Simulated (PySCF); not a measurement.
Species: C4H11N2Si (doublet state).
Cartesian coordinates in Å at the GFN2-xTB level; atoms count from 1:
```
atom  x, y, z in Å
C1     0.1026    0.8036    1.6926
C2     0.6079   -0.0396    0.5969
C3     1.8216    0.7393    0.1403
C4     3.0683    0.4501    0.4778
N5    -0.3454   -0.1709   -0.4785
Si6   -1.9202   -0.8187   -0.2389
N7    -2.5806   -0.8025   -1.8343
H8     0.4924    0.6897    2.6844
H9    -0.4930    1.6632    1.4594
H10    0.9342   -1.0187    0.9851
H11    1.5882    1.6081   -0.4585
H12    3.8978    1.0618    0.1661
H13    3.3060   -0.4098    1.0816
H14    0.1074   -0.4060   -1.3501
H15   -2.5754    0.0264    0.7672
H16   -1.9978   -2.2276    0.1735
H17   -2.5260    0.0592   -2.3536
H18   -3.4969   -1.2012   -1.9495
```

The hyperfine couplings belong to this conformer and change with its torsions.

As a line formula: `[CH2][C@H](C=C)N[SiH2]N` [radical].

The calculation used UKS B3LYP, pcH-1 on C H N Si, non-relativistic, mean-field spin-orbit, GIAO (PySCF). One conformer (not necessarily the lowest) at the GFN2-xTB geometry, without solvent, vibrations or thermal averaging. Couplings are sensitive to structure, and on GFN2-xTB geometries they can be far from those on DFT ones. The SCF solution wasn't tested for stability.

(1) The isotropic 13C couplings are +87.2, +77.2, -26.5, +9.7 MHz. Assign them to C1; C2; C3; C4.

Results:

(1) 
```
site  a_iso (MHz)  ρ(0) (bohr⁻³)                 position  distance from C1 (Å)  spin population  largest |T| (MHz)
  C1        +87.2        +0.0777  largest spin population                  0.00            +1.02              155.5
  C2        -26.5        -0.0236           1 bond from C1                  1.47            -0.06                2.6
  C3        +77.2        +0.0687          2 bonds from C1                  2.32            -0.03               14.6
  C4         +9.7        +0.0087          3 bonds from C1                  3.22            +0.14               20.9
```

ρ(0) is the spin density at the nucleus and T the dipolar tensor; a_iso includes a spin–orbit part; entries for several nuclei are means. The largest Mulliken spin populations are on C1 (+1.02), C4 (+0.14) and C2 (-0.06). No atom but C1 exceeds +0.15. The angles at C1 add up to 358.7°, so it is planar; its axial dipolar tensor and the negative couplings of its protons fit spin in a p orbital normal to that plane.

The spin density at the nucleus, in bohr⁻³, is negative for C2 (-0.0236), H8/H9 (-0.0132) and H13 (-0.0017), for instance. A restricted open-shell determinant has no negative spin density anywhere; here it arises because α and β orbitals differ (spin polarisation).

Nuclei that the bonding pattern makes equivalent are averaged, as if the motion that swaps them (rotation, inversion, ring flip) were fast.

The PySCF run behind this (18 atoms in its input) took 78 s of wall time on one thread of Arm Neoverse V2, with a peak memory of 1.1 GiB. The host was shared with other jobs, which can slow a run.
